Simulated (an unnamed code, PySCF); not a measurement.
Energy difference 2 R1 → P1, each structure at its B3LYP-D3(BJ)/def2-TZVP stationary point, reached from a drawn start (curvature not checked).
R1, H2O (SMILES O) (charge 0, multiplicity 1):
```
atom   x (Å)    y (Å)    z (Å)
----  ------  -------  -------
O     0.0000   0.0000   0.3896
H     0.0000   0.7650  -0.1949
H     0.0000  -0.7650  -0.1949
```
P1, H4O2 (SMILES O.O) (charge 0, multiplicity 1):
```csv
atom,x (Å),y (Å),z (Å)
O,-1.0852,-0.2128,0.5708
H,-1.4644,0.6393,0.8129
H,-1.6875,-0.5912,-0.0794
O,1.4441,0.2792,-0.7526
H,0.6384,0.0674,-0.2543
H,2.1546,-0.1819,-0.2974
```

P less R. No zero-point or thermal terms. One arrangement of each flexible species, with no search for the lowest. No counterpoise correction.

Correlated levels freeze the cores.

The values were computed with the unnamed code with Gaussian orbitals; PySCF for the D3/D4 terms. No computed number here is a measurement.

Total energies in hartree:

```tsv
structure	PBE/def2-TZVPPD	B3LYP-D3(BJ)/def2-TZVPPD	CCSD(T)/aug-cc-pVQZ
R1	-76.383563	-76.470022	-76.363535
P1	-152.775202	-152.948300	-152.735179
```

Problem. Work out the reaction energy at each level in kcal/mol (1 hartree = 627.50947 kcal/mol), and say how far PBE/def2-TZVPPD lies from CCSD(T)/aug-cc-pVQZ.

Solution. 
- PBE/def2-TZVPPD: (-152.775202) − 2 × (-76.383563) = -0.008076 hartree = -5.07 kcal/mol
- B3LYP-D3(BJ)/def2-TZVPPD: (-152.948300) − 2 × (-76.470022) = -0.008256 hartree = -5.18 kcal/mol
- CCSD(T)/aug-cc-pVQZ: (-152.735179) − 2 × (-76.363535) = -0.008109 hartree = -5.09 kcal/mol
PBE/def2-TZVPPD less CCSD(T)/aug-cc-pVQZ: 0.02 kcal/mol. CCSD(T)/aug-cc-pVQZ is the level counted from, the highest shown, and no exact or measured value.
